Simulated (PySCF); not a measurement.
Compound: C₁₀H₁₂.
SMILES with atom numbers: `[CH2:1]=[C:2]([CH2:3][CH3:4])[c:5]1[cH:6][cH:7][cH:8][cH:9][cH:10]1` (hydrogens: H11, H12 on C1; H13, H14 on C3; H15, H16, H17 on C4; H18 on C6; H19 on C7; H20 on C8; H21 on C9; H22 on C10)

Level of theory: PBE0-D3(BJ)/def2-SVP geometry optimisation, gas phase (PySCF 2.14.0).

Q: What internal coordinates does the optimisation give?

A: 
```tsv
bond	length (Å)
C1=C2	1.342
C2–C3	1.508
C3–C4	1.525
C2–C5	1.485
C5–C6, C5–C10	1.404
C6–C7, C9–C10	1.392
C7–C8, C8–C9	1.394
C1–H11	1.093
C1–H12	1.093
C3–H13, C3–H14	1.103
C4–H15, C4–H16, C4–H17	1.101
C6–H18, C10–H22	1.092
C7–H19, C9–H21	1.093
C8–H20	1.093
```

Bonds in one row agree within 0.01 Å and their mean is given. A selection of angles:
```tsv
angle	degrees
C1–C2–C3	121.2
C1–C2–C5	121.0
C3–C2–C5	117.7
C2–C3–C4	113.4
C2–C5–C6	120.9
C6–C5–C10	117.9
C5–C6–C7	121.1
C6–C7–C8	120.2
C7–C8–C9	119.4
```

Dihedral angles: C1–C2–C3–C4 -118° (anticlinal); C1–C2–C5–C6 37° (synclinal). The mirror-image conformer, all signs reversed, is as good.

The C–C distances run from 1.342 Å (C1=C2, drawn double) to 1.525 Å (C3–C4, drawn single), a spread of 0.183 Å. Of the pairs four or more bonds apart, H14···H22 is among the closest relative to their van der Waals radii: 2.15 Å, 90 % of the sum of Bondi's values. The 6-membered ring C5–C6–C7–C8–C9–C10 has internal angles of 117.9° to 121.1° (sum 720°, against 720° for a flat polygon); it is planar, 0.00 Å rms from its mean plane, widest ring torsion 1°.

Point group: C1 (no symmetry element, even within 0.4 Å). PBE0-D3(BJ)/def2-SVP frequencies: not computed here. The numbers are those of one conformer.

The PBE0-D3(BJ)/def2-SVP geometry optimisation behind this (22 atoms in its input) needed 7.4 min of wall time on one thread (processor not recorded).
